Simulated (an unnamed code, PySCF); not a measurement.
This singlet lies 1.53 eV below the relaxed triplet at the level frozen-core CCSD(T)/cc-pVTZ // B3LYP-D3(BJ)/def2-TZVP (unnamed code).

B3LYP has the VWN-RPA correlation part, as in Gaussian. 

# C2H3NSi, SMILES `[N+](#[C-])[Si]C` (lower singlet) (charge 0, multiplicity 1)

All values below come from B3LYP-D3(BJ)/def2-TZVP run with PySCF.

```
Quantity                                Value
-------------  ------------------------------
HOMO                                 -6.92 eV
dipole moment                          3.26 D
HOMO–LUMO gap                         3.71 eV
LUMO                                 -3.21 eV
total energy                     -422.2973 Ha
cost           around 23 core-seconds (rough)
```

```xyz
7

C      2.7235     0.5322     0.0544
N      1.7248    -0.0698     0.2113
Si     0.3945    -1.1976     0.5269
C     -1.0066    -0.0101     0.0813
H     -0.9592     0.8809     0.7174
H     -1.9874    -0.4739     0.1915
H     -0.8897     0.3384    -0.9509
```
